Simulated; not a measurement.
Species: Tl2+. Configuration: [Xe] 4f14 5d10 6s1 (the NIST ground configuration). All-electron calculation, scalar-relativistic Kohn-Sham, SCAN, spin-polarised, spherical densities, finite nucleus; open shells are filled with parallel spins first (spin-orbit coupling, left out, can overturn this in heavy ions); meta-GGA in the generalised Kohn-Sham scheme; Fermi nuclear charge, rms radius 5.4759 fm. Program: a radial shooting solver on a logarithmic mesh with Libxc functionals.

Local quantities along the radius. ELF = 1/(1 + alpha^2) is the electron localisation function; alpha = (tau - tau_W)/tau_unif compares the Pauli kinetic energy density with that of the uniform gas (summed over spins). tau is taken from the large components.

```
   r/bohr * ELF (the largest magnitude, 0.999, reaches the edge; | marks zero)
 0.001304 |                                                      *
 0.001754 |                                                      *
 0.002358 |                                                      *
  0.00317 |                                                      *
 0.004296 |                                                      *
 0.005776 |                                                      *
 0.007765 |                                                     *
  0.01044 |                                                  *
  0.01404 |                                        *
  0.01902 |                      *
  0.02558 |                  *
  0.03439 |                              *
  0.04623 |                                        *
  0.06216 |                                  *
  0.08357 |                   *
   0.1133 |                           *
   0.1523 |                                      *
   0.2047 |                       *
   0.2752 |                  *
   0.3701 |                                      *
   0.4975 |                                *
   0.6743 |                *
   0.9066 |                               *
    1.219 |                                   *
    1.639 |                       *
    2.203 |               *
    2.962 |          *
    4.015 |   *
    5.397 *
```

On this mesh the ELF has minima near r = 0.022, 0.084, 0.24, 0.67 bohr, which separate the shells, and maxima near 0.046 (0.74), 0.15 (0.72), 0.43 (0.71), 1.0 (0.67).

The run behind this took 0.25 s (wall time) on one thread of AMD EPYC 7R43. The host was shared with other jobs.
